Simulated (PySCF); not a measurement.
The vertical singlet excitations below were computed for one of the candidates. Theory: TDDFT CAM-B3LYP/def2-SVPD, vertical, gas phase, core orbitals frozen in the response in PySCF 2.14.0, density-fitted response routines. Geometries: PBE0-D3(BJ)/def2-SVP, one conformer each.

| state | ν̃ (cm⁻¹) | f | main configurations (H = HOMO, L = LUMO) |
| --- | --- | --- | --- |
| S1 | 49720 | 0.0003 | H-1→L (84%) |
| S2 | 52440 | 0.0016 | H-2→L (71%), H→L (12%) |
| S3 | 53300 | 0.020 | H→L (82%), H-2→L (10%) |
| S4 | 55660 | 0.024 | H→L+1 (72%), H→L+2 (17%) |
| S5 | 62030 | 0.023 | H-1→L+1 (81%) |
| S6 | 63420 | 0.018 | H-3→L (40%), H-2→L+1 (25%), H→L+2 (14%) |
| S7 | 63610 | 0.015 | H-3→L (43%), H→L+2 (26%), H→L+3 (9%) |
| S8 | 63840 | 0.0063 | H-2→L+1 (53%), H→L+2 (15%) |
| S9 | 65350 | 0.024 | H→L+4 (34%), H→L+3 (25%), H→L+6 (13%) |
| S10 | 65480 | 0.0051 | H-4→L (67%), H-6→L (13%) |

Question: Which candidate is it?
A. `CO[C@H]1CBCCC1`
B. `C[SiH]1O[SiH2]O[SiH2]O1`
C. `COCB1CCCC1`

Answer: C. Its S1 lies at 6.16 eV; the nearest of the others has S1 at 5.73 eV. S1 is HOMO-1→LUMO (84%). Löwdin shares by element: HOMO oxygen 59%, carbon 20% or more, hydrogen 5% or more (atoms not listed hold the other 16%); LUMO boron 40%, carbon 33% or more (atoms not listed hold the other 27%). At the same level the other candidates give, for their lowest levels:
- `CO[C@H]1CBCCC1`: 5.73 eV (f 0.001); 6.00 eV (f 0.002); 6.87 eV (f 0.005); 7.15 eV (f 0.013); 7.66 eV (f 0.006); T1 5.32 eV; HOMO -8.67, LUMO 0.29 eV
- `C[SiH]1O[SiH2]O[SiH2]O1`: 7.55 eV (f 0.016); 7.65 eV (f 0.008); 7.79 eV (f 0.001); 8.19 eV (f 0.000); 8.33 eV (f 0.027); T1 7.20 eV; HOMO -9.63, LUMO 0.98 eV
Triplets come from the Tamm–Dancoff approximation.


Cost: 3 timed runs behind this (TDDFT CAM-B3LYP/def2-SVPD; inputs of 15 to 21 atoms) needed 3.2 to 22 min of wall time each, on one thread of Intel Xeon 6975P-C or Intel Xeon at 2.5 GHz (where recorded). Some hosts were shared with other jobs.
